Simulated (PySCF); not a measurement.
## Substituent effects on chemical shifts

Parent skeleton `[CH2:1]=[C:2]([CH3:3])[CH:4]1[CH:5]=[C:6]1[F:7]`; one hydrogen on atom 4 is replaced by X. Hydrogens on one atom are averaged.

[PySCF 2.14.0 with density-fitted response routines: PBE0/pcSseg-1 with gauge-including orbitals; GFN2-xTB geometry; one averaged value for each set of equivalent atoms; single conformer; no relativistic terms; no solvent model]

Scale: TMS for 13C (186.93 ppm), 1H (31.72 ppm); 19F (170.95 ppm) against CFCl3 (reference shieldings calculated alike).

(1) Order these by the shift of C6, most shielded first.
A. X = iPr
B. X = CH2F
C. X = CHF2
D. X = OSiH3

(2) Order these by the shift of C5, most shielded first.
A. X = OSiH3
B. X = CHF2
C. X = CH2F
D. X = iPr

## Answers

(1) C (156.3 ppm), B (159.4 ppm), A (163.4 ppm), D (169.7 ppm).

(2) B (76.6 ppm), C (81.6 ppm), D (85.9 ppm), A (97.5 ppm).

Unscaled 19F shifts against computed CFCl3 carry errors that often reach 10 to 50 ppm.

Cost: 4 timed runs behind this (PBE0/pcSseg-1 NMR shielding; inputs of 17 to 23 atoms) needed 42 to 81 s of wall time each, on one thread of Arm Neoverse N1 or Arm Neoverse V1. The hosts were shared with other jobs.
